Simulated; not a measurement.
CH2BrClOSi, SMILES `ClC1(Br)O[SiH2]1`. Charge 0, multiplicity 1.

```xyz
7

Cl    0.951   -0.771   -1.972
C     0.514   -0.552   -0.288
Br    1.779   -1.424    0.883
O    -0.823   -0.880   -0.004
Si   -0.585    0.763    0.302
H    -1.237    1.692   -0.639
H    -0.599    1.171    1.718
```

Question: List the harmonic frequencies (cm⁻¹, unscaled) at PBE0-D4/def2-TZVP. (Best estimate.)

Answer: The calculation gave: 150, 211, 296, 326, 417, 486, 634, 653, 757, 785, 940, 943, 1108, 2274, 2302.

Question: Is this a minimum?

Answer: Yes, all 15 modes are real.

Question: Give the ideal-gas thermochemistry at 298.15 K and 1 bar (rigid rotor, harmonic oscillator; point group C1, symmetry number 1).

Answer: Zero-point energy 73.5 kJ/mol; H(298) − E = 91.5 kJ/mol; entropy 337.4 J/(mol·K), of which translation 173.2, rotation 120.1, vibration 44.2; G(298) − E = -9.1 kJ/mol.

Question: And at 400, 500, 600, 800 and 1000 K?

Answer: 
| T (K) | H − E (kJ/mol) | S (J/mol/K) | G − E (kJ/mol) |
| --- | --- | --- | --- |
| 400 | 101.7 | 366.9 | -45.0 |
| 500 | 113.0 | 392.0 | -83.0 |
| 600 | 125.1 | 414.1 | -123.3 |
| 800 | 151.2 | 451.4 | -210.0 |
| 1000 | 178.8 | 482.2 | -303.4 |

Wall-clock times of runs on this molecule (7 atoms): PBE0-D4/def2-TZVP relaxation, 42 s; PBE0-D4/def2-TZVP vibrational analysis, 2.2 min. They ran on 4 threads of Intel Xeon Platinum 8175M. The hosts were shared, so the times are rough. The program was a development build.
